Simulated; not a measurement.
## Which isomer of AlClFH3Si gives these data?

These gas-phase data were calculated for one isomer of AlClFH3Si at B3LYP-D3(BJ)/def2-SVP (harmonic, unscaled wavenumbers; equilibrium rotational constants with average atomic masses):

```
rotational constants            : 11.15, 1.186, 1.086 GHz
all wavenumbers above 1500 cm⁻¹ : 2204, 2199, 1954
dipole moment                   : 0.07 D (PBE0/def2-TZVPD)
```

Candidates:

(1) `F[SiH2][AlH][Cl]`, a singlet
(2) `[F][Al]([SiH3])[Cl]`, a singlet

Task: Assign the data to one candidate and say why.

Result: Candidate (1). The band at 1954 cm⁻¹ lies where the Al–H stretch is expected; (2) has no mode between 1700 and 2050 cm⁻¹.

The same quantities for all candidates:

```
     rotational constants (GHz)  wavenumbers above 1500 cm⁻¹  dipole (D)  E above the lowest, B3LYP-D3(BJ)/def2-SVP (kcal/mol)
(1)         11.15, 1.186, 1.086             2204, 2199, 1954        0.07                                                  21.1
(2)          4.148, 1.85, 1.299             2226, 2214, 2207        1.89                                                   0.0
```

Each candidate is one conformer. Programs: an electronic-structure code.

Cost: 6 timed runs behind this (inputs of 7 atoms) took 6.6 to 44 s of wall time each (median 26 s), on 2 threads of Arm Neoverse V2. Launch command: `dft run input.yaml --threads 2 --pin off --max-ram 4350MiB --events-out events.jsonl --progress --plain --runs-dir runs`. The hosts were shared, so the times are rough. The program was a development build.
